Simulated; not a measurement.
`C#CBN` + PH₃ → `C#CBP` + NH₃ at 400 K and 1 bar (ligand exchange at a B–N bond).

Program: an electronic-structure code. Geometries: PBE0-D4/def2-TZVP. ΔE: electronic, gas phase. CCSD(T)/CBS is the MP2 limit (def2-TZVPP, def2-QZVPP) plus CCSD(T) − MP2 in def2-TZVPP, frozen cores. This one scheme is used for every species. Each species was taken in one conformer, which may not be the lowest.

```tsv
species	CCSD(T)/CBS energy (Eh)	H − E (kJ/mol)	S (J/(mol·K))
`C#CBN`	-157.99831	179.9	309.0
PH₃	-342.72256	77.1	221.7
`C#CBP`	-444.17035	155.8	333.9
NH₃	-56.50880	104.2	203.1
```

H − E and S are ideal-gas, rigid-rotor, harmonic terms from PBE0-D4/def2-TZVP, for one conformer and one mirror image of each species. 1 Eh = 2625.50 kJ/mol, R = 8.31446 J/(mol·K).

Task: By hand: ΔE, ΔH, ΔS and ΔG.

Result: ΔE = (-444.17035) + (-56.50880) − (-157.99831) − (-342.72256) = 0.04172 Eh = 109.5 kJ/mol. Δ(H − E) = 155.8 + 104.2 − 179.9 − 77.1 = 3.0, so ΔH = 112.5 kJ/mol. ΔS = 333.9 + 203.1 − 309.0 − 221.7 = 6.3 J/(mol·K). ΔG = 112.5 − 400 × (6.3)/1000 = 110.0 kJ/mol.

Task: By hand: the equilibrium constant, and the temperature at which ΔG would vanish if ΔH and ΔS stayed fixed.

Result: log₁₀ K = −ΔG/(RT ln 10) = -14.4. ΔG = 0 at ΔH/ΔS = 17857 K, far beyond where these terms or the molecules hold.

The number of gas molecules stays the same, so ΔS is small and ΔH decides. A doubt of 5 kJ/mol in ΔE shifts log₁₀ K by 0.7 here. Other conformers and mirror images would add mixing entropy, several J/(mol·K) or more a flexible species. These are equilibria of isolated gas molecules and say nothing of rates. Largest T1 diagnostic: 0.017 (customary marks: 0.02 for closed shells, 0.045 for open ones).

Wall-clock times of runs on species here (4 to 8 atoms): PBE0-D4/def2-TZVPP single point (4 runs), 0.46 to 2.5 s each; PBE0-D4/def2-TZVP relaxation (4 runs), 2.4 to 21 s each; CCSD(T)/def2-QZVPP single point (2 runs), 10 s each; MP2/def2-QZVPP single point (2 runs), 13 to 16 s each; CCSD(T)/def2-TZVPP single point (4 runs), 1 to 44 s each; PBE0-D4/def2-TZVP vibrational analysis (4 runs), 7.5 to 94 s each. They ran on 2 threads of AMD EPYC 7R13 or Arm Neoverse V1 (where recorded). Some hosts were shared with other jobs. The program was a development build.
